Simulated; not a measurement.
`CSC[SiH3]` → `CS[SiH3]` + `[CH2]` (triplet) at 500 K and 1 bar (formal loss of a carbene).

Isolated molecules relaxed with PBE0-D4/def2-TZVP; ΔE leaves out vibrations. CCSD(T)/CBS is the MP2 limit (def2-TZVPP, def2-QZVPP) plus CCSD(T) − MP2 in def2-TZVPP, frozen cores. This one scheme is used for every species. Triplets are unrestricted, without spin–orbit coupling. One conformer a species, not always the lowest.

```tsv
species	CCSD(T)/CBS energy (Eh)	H − E (kJ/mol)	S (J/(mol·K))
`CSC[SiH3]`	-767.76630	285.6	414.7
`CS[SiH3]`	-728.52947	205.2	363.4
`[CH2]` (triplet)	-39.09499	62.7	213.9
```

H − E and S are ideal-gas, rigid-rotor, harmonic terms from PBE0-D4/def2-TZVP, for one conformer and one mirror image of each species, with the whole ground term of open shells counted as degenerate. 1 Eh = 2625.50 kJ/mol, R = 8.31446 J/(mol·K).

Q: By hand: ΔE, ΔH, ΔS and ΔG.

A: ΔE = (-728.52947) + (-39.09499) − (-767.76630) = 0.14184 Eh = 372.4 kJ/mol. Δ(H − E) = 205.2 + 62.7 − 285.6 = -17.7, so ΔH = 354.7 kJ/mol. ΔS = 363.4 + 213.9 − 414.7 = 162.6 J/(mol·K). ΔG = 354.7 − 500 × (162.6)/1000 = 273.4 kJ/mol.

Q: By hand: the equilibrium constant, and the temperature at which ΔG would vanish if ΔH and ΔS stayed fixed.

A: log₁₀ K = −ΔG/(RT ln 10) = -28.6. ΔG = 0 at ΔH/ΔS = 2181 K.

The number of gas molecules changes by +1, which sets the sign of ΔS. A doubt of 5 kJ/mol in ΔE shifts log₁₀ K by 0.5 here. Other conformers and mirror images would add mixing entropy, several J/(mol·K) or more a flexible species. Modes under 60 cm⁻¹, often nearly free rotors, make the harmonic entropy too high. A triplet takes part, so the spin changes. These are equilibria of isolated gas molecules and say nothing of rates. Largest T1 diagnostic: 0.011 (customary marks: 0.02 for closed shells, 0.045 for open ones).

Wall-clock times of runs on species here (3 to 12 atoms): PBE0-D4/def2-TZVPP single point (3 runs), 0.5 to 3.1 s each on 2 to 4 threads; PBE0-D4/def2-TZVP relaxation (3 runs), 2.4 to 16 s each on 2 to 4 threads; MP2/def2-QZVPP single point (2 runs), 6.5 to 23 s each on 4 threads; PBE0-D4/def2-TZVP vibrational analysis (3 runs), 1.9 s to 2.2 min each on 2 to 4 threads. They ran on AMD EPYC 7R13 or Arm Neoverse V2. The hosts were shared, and the program was a development build.
